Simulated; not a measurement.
Reactions of C$_{2}$H$_{6}$BFSSi (`BC(=C)S[SiH2]F`).

Computed with an electronic-structure code on PBE0-D4/def2-TZVP structures; ΔE is electronic, products minus reactants. CCSD(T)/CBS is the MP2 limit (def2-TZVPP, def2-QZVPP) plus CCSD(T) − MP2 in def2-TZVPP, frozen cores. This one scheme is used for every species. DFT in def2-TZVPP. Each species was taken in one conformer, which may not be the lowest.

```
                                                                           reaction  CCSD(T)/CBS(def2) (kcal/mol)
                              `BC(=C)S[SiH2]F` + `CNCF` → `FCN[SiH2]F` + `BC(=C)SC`                          -6.2
                  `BC(=C)S[SiH2]F` + `C=C[SiH2]O` → `C=C[SiH2]O[SiH2]F` + `BC(=C)S`                         -17.3
                                `BC(=C)S[SiH2]F` + `OCO` → `OCO[SiH2]F` + `BC(=C)S`                         -10.8
`BC(=C)S[SiH2]F` + `[CH3][Al]([CH3])[NH2]` → `[CH3][Al]([NH2])[SiH2]F` + `BC(=C)SC`                             ?
                      `BC(=C)S[SiH2]F` + `C[SiH2]O` → `C[SiH2]O[SiH2]F` + `BC(=C)S`                         -17.6
                      `BC(=C)S[SiH2]F` + `CO[SiH3]` → `F[SiH2]O[SiH3]` + `BC(=C)SC`                             ?
                        `BC(=C)S[SiH2]F` + `CC(=O)O` → `CC(=O)O[SiH2]F` + `BC(=C)S`                          -9.1
                          `BC(=C)S[SiH2]F` + `BN(C)C` → `BN(C)[SiH2]F` + `BC(=C)SC`                          -2.0
                              `BC(=C)S[SiH2]F` + `C#CO` → `C#CO[SiH2]F` + `BC(=C)S`                             ?
                              `BC(=C)S[SiH2]F` + `COCO` → `OCO[SiH2]F` + `BC(=C)SC`                         -19.6
```

Question: Fill in the missing values. (An estimate is asked.)

Answer: the program gave: `BC(=C)S[SiH2]F` + `[CH3][Al]([CH3])[NH2]` → `[CH3][Al]([NH2])[SiH2]F` + `BC(=C)SC`: +28.2 kcal/mol; `BC(=C)S[SiH2]F` + `CO[SiH3]` → `F[SiH2]O[SiH3]` + `BC(=C)SC`: -28.5 kcal/mol; `BC(=C)S[SiH2]F` + `C#CO` → `C#CO[SiH2]F` + `BC(=C)S`: -10.9 kcal/mol.

Largest T1 diagnostic: 0.015, for `CC(=O)O`.

Wall times of runs on species here (5 to 13 atoms): PBE0-D4/def2-TZVPP single point (22 runs), 0.45 to 11 s each on 2 to 4 threads, plus one NVIDIA H100 GPU for one of the runs; PBE0-D4/def2-TZVP vibrational analysis (14 runs), 10 s to 5 min each on 2 to 4 threads, plus one NVIDIA H100 GPU for one of the runs. They ran on various AMD EPYC, Arm Neoverse and Intel Xeon processors (where recorded). Some hosts and some GPUs were shared with other jobs. The program was a development build.
